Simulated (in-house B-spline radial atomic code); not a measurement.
Successive ionisation energies of americium; each step leads to the configuration of the next row (after the last: [Ne] 3s1). NIST's values go from ground level to ground level; the uncertainty of those that are theory runs from under 0.1 % in few-electron ions to several per cent in heavy many-electron ones. Computed with a B-spline radial code for spherical atoms: non-relativistic Hartree-Fock, average of the configuration, point nuclei.

This level leaves out relativity, spin-orbit splitting included, which matters for heavy ions.

| ion | configuration | ionisation energy (eV) | tabulated value (eV) | tabulated kind | computed minus tabulated (eV) | highest orbital | largest mean radius (bohr) |
| --- | --- | --- | --- | --- | --- | --- | --- |
| Am71+ | [Ar] 3d6 | 8790.2 | 8770 | tabulated theory | 20 | 3d | 0.15806 |
| Am72+ | [Ar] 3d5 | 8971.8 | 8950 | tabulated theory | 22 | 3d | 0.15746 |
| Am73+ | [Ar] 3d4 | 9154.8 | 9380 | tabulated theory | -225 | 3d | 0.15686 |
| Am74+ | [Ar] 3d3 | 9339.3 | 9560 | tabulated theory | -221 | 3d | 0.15627 |
| Am75+ | [Ar] 3d2 | 9525.3 | 9770 | tabulated theory | -245 | 3d | 0.15568 |
| Am76+ | [Ar] 3d1 | 9712.7 | 9960 | tabulated theory | -247 | 3d | 0.15509 |
| Am77+ | [Ne] 3s2 3p6 | ? | ? | tabulated theory | ? | ? | ? |
| Am78+ | [Ne] 3s2 3p5 | ? | ? | tabulated theory | ? | ? | ? |
| Am79+ | [Ne] 3s2 3p4 | ? | ? | tabulated theory | ? | ? | ? |
| Am80+ | [Ne] 3s2 3p3 | 10685.9 | 11000 | tabulated theory | -314 | 3p | 0.15323 |
| Am81+ | [Ne] 3s2 3p2 | 10848.1 | 12400 | tabulated theory | -1552 | 3p | 0.15281 |
| Am82+ | [Ne] 3s2 3p1 | 11011.3 | 12600 | tabulated theory | -1589 | 3p | 0.15239 |
| Am83+ | [Ne] 3s2 | 11320.2 | 13000 | tabulated theory | -1680 | 3s | 0.15197 |

Q: Fill in the row of Am77+.

A: ionisation energy (eV): 10204.2; tabulated value (eV): 10490; computed minus tabulated (eV): -286; highest orbital: 3p; largest mean radius (bohr): 0.15451.

Q: Fill in the row of Am78+.

A: ionisation energy (eV): 10363.9; tabulated value (eV): 10650; computed minus tabulated (eV): -286; highest orbital: 3p; largest mean radius (bohr): 0.15408.

Q: Fill in the row of Am79+.

A: ionisation energy (eV): 10524.5; tabulated value (eV): 10830; computed minus tabulated (eV): -306; highest orbital: 3p; largest mean radius (bohr): 0.15366.

Timing: 14 timed runs behind this needed 0.02 to 0.13 s of wall time each (median 0.04 s), on one thread (processor not recorded).
